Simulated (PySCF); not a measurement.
CH₃BO, triplet, at a GFN2-xTB geometry (a higher spin typed on purpose: for a closed-shell molecule this is an excited state); CASSCF(8,6)/def2-SVP (PySCF).

Starting point, a job that works:

The PySCF input:
```python
from pyscf import gto, scf, mcscf
import numpy

mol = gto.Mole()
mol.atom = '''
    B    -1.217152   -0.077036   -0.395748
    H    -1.849185   -0.309110    0.591430
    H    -1.705650    0.969512   -0.747575
    H    -1.168602   -0.671407   -1.431226
    O     1.174484    0.334215    0.335326
    C     0.235554   -0.379590    0.147251
'''
mol.basis = 'def2-svp'
mol.charge = 0
mol.spin = 2
mol.verbose = 4
mol.build()

mf = scf.ROHF(mol)
mf.kernel()
mc = mcscf.CASSCF(mf, 6, 8)
mc.fix_spin_(ss=2.0)
mc.kernel()
occ = numpy.linalg.eigvalsh(mc.fcisolver.make_rdm1(mc.ci, mc.ncas, mc.nelecas))[::-1]
ss = mc.fcisolver.spin_square(mc.ci, mc.ncas, mc.nelecas)[0]
print('natural occupations', occ.round(4), ' <S^2>', round(ss, 4))
```

It converges to -138.90655 Eh.

Edit:
```diff
 mf.kernel()
-mc = mcscf.CASSCF(mf, 6, 8)
+mc = mcscf.CASSCF(mf, 58, 8)
 mc.fix_spin_(ss=2.0)
```

Question: Predict the outcome of the edited job.

Answer: The active space reaches past the basis. The run stops with an error: `AssertionError`.

Edit:
```diff
 mf.kernel()
-mc = mcscf.CASSCF(mf, 6, 8)
+mc = mcscf.CASSCF(mf, 8, 6)
 mc.fix_spin_(ss=2.0)
```

Question: What happens when this is run?

Answer: The numbers of orbitals and electrons are swapped; PySCF takes orbitals first. The run ends without an error, but with the wrong result: -138.94073 Eh against -138.90655 Eh for the correct input (-21.45 kcal/mol).
